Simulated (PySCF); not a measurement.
Species: C3H8Ge.
SMILES: `C1[CH2][GeH2][CH2]1`

Linear response at wB97X-D/def2-SVPD (PySCF, frozen core in the response, non-relativistic). Geometry: PBE0-D3(BJ)/def2-SVP; no solvent, vibrations or thermal averaging. The wB97X-D/def2-SVPD calculation is non-relativistic and has no spin–orbit coupling, an omission that weighs most on germanium.

Static isotropic polarisability: 66.11 au (9.80 Å³), principal values 58.9, 63.0, 76.5 au.

(1) What is the polarisability at 1064 nm and at the sodium D line?

(2) What is the isotropic C6 coefficient between two such molecules, C6 = (3/π)∫α(iω)² dω?

(3) Which effective excitation energy ω̄ makes London's formula C6 = (3/4)α²ω̄ exact here?

(4) How anisotropic is the static polarisability, by Δα² = ½[(α1 − α2)² + (α2 − α3)² + (α3 − α1)²]?

(5) What does −C6/R⁶ come to at R = 10 Å between centres?

(6) The lowest 6 singlets have (eV, f): 7.07, 0.023; 7.38, 0.083; 7.56, 0.002; 7.67, 0.071; 8.05, 0.115; 8.08, 0.005. What share of the static polarisability do they carry in the sum over states α = Σ f/ω²?

(7) What three-body coefficient follows from the one-pole estimate C9 = (3/4)·α·C6?

Results:

(1) 66.73 au at 1064 nm (+0.9 %), 68.17 au at 589.3 nm (+3.1 %). The rise at 589.3 nm is 3.36 times that at 1064 nm; a pure ω² law gives 3.26. The lowest singlet lies at 175 nm, shorter than both wavelengths.

(2) 1649 au (Eh·bohr⁶) by a ten-point quadrature over imaginary frequencies, which is 985 eV·Å⁶ or 95.1 J·nm⁶/mol.

(3) ω̄ = 4·C6/(3α²) = 0.503 Eh = 13.7 eV. A one-pole form α(ω) = α/(1 − ω²/ω̄²) fitted to the 1064 nm value gives 12.2 eV.

(4) Δα = 16.0 au, or 0.24 of the isotropic value.

(5) -95 J/mol. This is the leading, orientation-averaged term; C8 and higher terms are left out.

(6) 3.76 au, 5.7 % of α; the largest term, 1.32 au, is that of the state at 8.05 eV. Their oscillator strengths add up to 0.30. Higher states carry the rest.

(7) 81800 au. This is an estimate from the two numbers above, not a computed integral.

Cost: about 30 s of CPU time on one thread; the machine was shared, so the figure is rough. This is the whole response run at wB97X-D/def2-SVPD, SCF included.

The pairwise dispersion term of wB97X-D wasn't added to the energies; at a given geometry it leaves orbitals and properties as they are.
